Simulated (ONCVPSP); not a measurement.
## How hard is this aluminium ONCV potential?

ONCVPSP 4.0.1 input, shortened (lines: element, Z, core and valence counts, functional; n l f; lmax; l rc ep ncon nbas qcut; lloc lpopt rc5 dvloc0; l nproj debl; icmod fcfact rcfact), PBE, scalar-relativistic:

```
  Al 13.00    3    1        4      upf
    1    0    2.00
    2    0    2.00
    2    1    6.00
    3    0    2.00
    1
    0    2.15    0.00    4    8    2.60
    1    2.30    0.14    4    8    3.80
    4    5    1.95    0.00
    0    2    3.10
    1    3    3.70
    1    0.25    0.00
```

In the p channel the program set the typed energies aside and used 0.050, 3.750, 7.450 Ha.

For each optimised wave give the share of its norm inside rc, the residual kinetic energy above qcut (Ha) and the cutoffs (Ha) for errors of 10, 1, 0.1 and 0.01 mHa per electron.

| wave | norm inside rc | residual KE | 10 mHa | 1 mHa | 0.1 mHa | 0.01 mHa |
| --- | --- | --- | --- | --- | --- | --- |
| 3s | 0.448 | 5.6e-03 | 2.8 | 13.8 | 34.8 | 40.6 |
| s projector 2 | 0.102 | 1.3e-01 | 10.6 | 40.8 | 49.9 | 55.9 |
| p projector 1 | 0.158 | 2.5e-05 | 1.6 | 2.6 | 5.7 | 11.7 |
| p projector 2 | 0.159 | 1.7e-02 | 8.5 | 25.9 | 48.7 | 54.9 |
| p projector 3 | 0.094 | 6.3e-01 | 13.2 | 18.9 | 33.9 | 66.0 |

The occupied waves need 14 Ha and 35 Ha for 1 and 0.1 mHa. The cutoffs count occupied waves only; projector 2 of the s channel, the hardest unoccupied one, needs 41 Ha at the loose tolerance.

The ONCVPSP run behind this needed 3.6 s (wall time) on one thread (processor not recorded).
